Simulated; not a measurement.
Reaction (redistribution): `COB[SiH2][SiH3]` + `[GeH3][SnH3]` → `[SiH3][SiH2][BH][GeH3]` + `C[O][SnH3]`

Gas-phase electronic energies from the program, PBE0-D4/def2-TZVP geometries. CCSD(T)/CBS is the MP2 limit (def2-TZVPP, def2-QZVPP) plus CCSD(T) − MP2 in def2-TZVPP, frozen cores. DFT in def2-TZVPP. B3LYP here is the variant with VWN-RPA as its local correlation; programs differ in this. Elements past krypton have def2 core potentials. For Ge, Sn outer-core shells are correlated without core-valence functions, which leaves a few kJ/mol of doubt a bond. Scalar relativity is left out up to krypton. Each species was taken in one conformer, which may not be the lowest.

| level | ΔE (eV) |
| --- | --- |
| B3LYP-D4 | 1.93 |
| B2PLYP | 1.95 |
| r2SCAN | 1.89 |
| MP2/CBS(def2) | 1.88 |

Q: What does CCSD(T)/CBS give? (An estimate is asked.)

A: the program gave: +1.85 eV. The listed levels differ from it by 0.08, 0.10, 0.04, 0.03 eV.

Largest T1 diagnostic among the species: 0.015.

From PBE to PBE0 (25 % exact exchange), in def2-TZVPP and without D4, ΔE moves by +0.04 eV. The D4 term adds −0.07 eV with B3LYP and −0.03 eV with PBE0; it sums over pairs of atoms, weighted by their polarisabilities, and B3LYP, whose exchange is more repulsive, gets the larger term. In def2-TZVPP, CCSD(T) changes the Hartree–Fock value by −0.08 eV (the triples alone add −0.01 eV) and MP2 changes it by −0.05 eV.

CCSD(T)/CBS has its own doubt, a few kJ/mol and more with outer-core shells, so smaller differences from it don't rank the levels.

Wall times of runs on species here (8 to 14 atoms): PBE0-D4/def2-TZVPP single point (4 runs), 2.1 to 5.5 s each; PBE0-D4/def2-TZVP relaxation (4 runs), 10 to 78 s each; MP2/def2-QZVPP single point (4 runs), 12 to 48 s each; CCSD(T)/def2-TZVPP single point (4 runs), 56 s to 16 min each. They ran on 2 to 4 threads of Arm Neoverse V1 or Arm Neoverse V2 (where recorded). Some hosts were shared with other jobs. The program was a development build.
